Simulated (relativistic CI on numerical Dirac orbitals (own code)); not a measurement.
Calculated at this level of theory: Dirac-Coulomb-Breit CI, separate exchange-only KLI orbitals for each configuration, model QED (radiative potential, 1s self-energy scaled to tabulated hydrogen-like ionisation energies), unscaled Slater integrals (own radial code, finite nucleus).

The strongest absorption lines from the ground level of an ion, among the configurations computed and to levels below about 26800 eV (vacuum wavelength in nm, gf): 0.04658 (0.22), 0.05701 (0.14), 0.05725 (0.53), 0.05839 (0.84), 0.06107 (0.28), 0.07529 (2.2), 0.07695 (0.15), 0.08718 (0.22).

Q: Which ion is it?
A. Th80+
B. Bi73+
C. Rf94+
D. Bk87+

A: D. Bk87+ has 10 electrons and the ground level 2s2.2p6 1S_0; the strongest line goes to 2s2.2p5.3d 1P°_1. The pattern of lines fixes the number of electrons, and along that sequence the line energies rise steadily with the charge (about as its square where n changes within one kind of shell, about linearly where n is kept but much faster in heavy ions where fine structure, which grows about as Z⁴, sets the gap, and irregularly where shells cross), which fixes Z. Configurations outside the model, such as inner-shell arrays, can give stronger lines. At this charge energies of transitions that change n are usually good to better than 1 %, and those within a shell (Δn = 0) to a few per cent.

LS names give the leading component of a level, which can be under half, so a name can repeat, a term be missing and a line seem to break the LS rules.

Time and hardware: the run behind this took 0.49 s of wall time on one thread (processor not recorded).
